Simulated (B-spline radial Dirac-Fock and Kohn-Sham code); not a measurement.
**Elastic scattering of 293 eV electrons by the Rn atom**

Method: relativistic (Dirac) partial waves in the static field of the Dirac-Fock atom with Furness-McCarthy exchange, without polarisation or absorption potentials. Computed with an atomic code on a B-spline grid. Below a few hundred eV the neglected polarisation potential matters, most of all at small angles.

Input of the calculation (task.json; shells as n, l, electrons):

```json
{"items": [{
  "Z": 86,
  "q": 0,
  "cfg": [[1, 0, 2], [2, 0, 2], [2, 1, 6], [3, 0, 2], [3, 1, 6], [3, 2, 10], [4, 0, 2], [4, 1, 6], [4, 2, 10], [4, 3, 14], [5, 0, 2], [5, 1, 6], [5, 2, 10], [6, 0, 2], [6, 1, 6]],
  "A": 222,
  "rrms": 5.6915,
  "do": "elastic",
  "energies": [[293.0, 0]],
  "theta": [5, 10, 15, 20, 25, 30, 35, 40, 45, 50, 55, 60, 65, 70, 75, 80, 85, 90, 95, 100, 105, 110, 115, 120, 125, 130, 135, 140, 145, 150, 155, 160, 165, 170, 175]
}]}
```

Run with: `python xray2_run.py task.json out`

```
θ (°)  dσ/dΩ (Å²/sr)  Sherman function
    5           21.7             0.001
   10           12.1             0.005
   15           6.14             0.014
   20           3.44             0.026
   25           1.94             0.035
   30          0.897             0.037
   35          0.293            -0.005
   40          0.116            -0.211
   45          0.217            -0.148
   50          0.396            -0.066
   55          0.501            -0.025
   60          0.476             0.005
   65          0.347             0.036
   70          0.185             0.085
   75         0.0592             0.200
   80        0.00421             0.681
   85         0.0155            -0.509
   90         0.0606            -0.286
   95          0.101            -0.229
  100          0.114            -0.216
  105         0.0951            -0.228
  110         0.0606            -0.262
  115         0.0306            -0.283
  120         0.0180            -0.100
  125         0.0223             0.157
  130         0.0323             0.202
  135         0.0346             0.205
  140         0.0238             0.236
  145        0.00693             0.397
  150        0.00100            -0.627
  155         0.0243            -0.151
  160         0.0855            -0.066
  165          0.177            -0.035
  170          0.277            -0.019
  175          0.354            -0.008
```

The total elastic cross section is 6.05 Å², the first transport cross section 1.25 Å² and the second, weighted with (3/2) sin²θ, 2.05 Å². The mean deflection is ⟨1 − cos θ⟩ = 0.206, and 6.3 % of the collisions scatter beyond 90°.

On this grid of angles the cross section has minima near 40°, 80°, 120°, 150°, from interference among the few low partial waves with large phase shifts.
